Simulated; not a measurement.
```yaml
crystal:
  periodic: [false, false, false]
  atoms:
    - {symbol: Cu, position_ang: [-0.117533, 0.192774, -0.907777]}
    - {symbol: As, position_ang: [-0.076810, -0.285889, 1.533453]}
    - {symbol: H, position_ang: [0.597709, -1.532535, 1.939593]}
    - {symbol: H, position_ang: [-1.060697, 0.064950, 2.095037]}
    - {symbol: H, position_ang: [0.672807, 1.143328, 2.185931]}
    - {symbol: C, position_ang: [0.125391, 0.156033, -2.845695]}
    - {symbol: N, position_ang: [0.047946, 0.109678, -3.983758]}
basis:
  gaussian: {orbitals: def2-mTZVP}
total_charge: -1
magnetization: {spin_polarized: true, initial_magnetization: 1}
hamiltonian: {xc: {name: B97}, pseudopotentials: {relativity: scalar}}
scf: {lower_state_search: off}
```

```sh
$ dft run in.yaml --threads 4 --pin off --events-out ev --progress --plain --max-ram 3916MiB
```

It prints (some lines left out):

```
Functional definition: B97
1170 factors; integrals over basis functions are off by at most 7.7e-4 eV
mean field evaluation 1: about -108868.3477 eV, gradient 1.1e2 eV
mean field evaluation 2: about -108601.3960 eV, gradient 2.7e2 eV
mean field evaluation 4: about -108767.6078 eV, gradient 1.1e2 eV
mean field evaluation 8: about -108892.8920 eV, gradient 1.4e0 eV
mean field evaluation 16: about -108892.9369 eV, gradient 1.1e-2 eV
mean field -108892.93688621 eV, -4001.7416202846 hartree, gradient 7.2e-6 eV, S^2 0.752872; 0 other end points of the search recorded, 0 dependent functions left out
reference -108892.93692884 eV, -4001.7416218511 hartree; 40, 39 occupied and 76, 77 virtual orbitals, 1170 factors
Total energy: -108892.93692884 eV, -4001.7416218511 hartree
Relativity: scalar
Checks for a lower state left out: stability, starts, cluster_reference, orbital_swaps, neighbouring_geometries, increment
```

Run time 5 s (4 threads of Arm Neoverse V2 on a shared host).

The highest occupied level of an anion often lies above zero with these methods, and sets without diffuse functions describe the outer electron poorly.
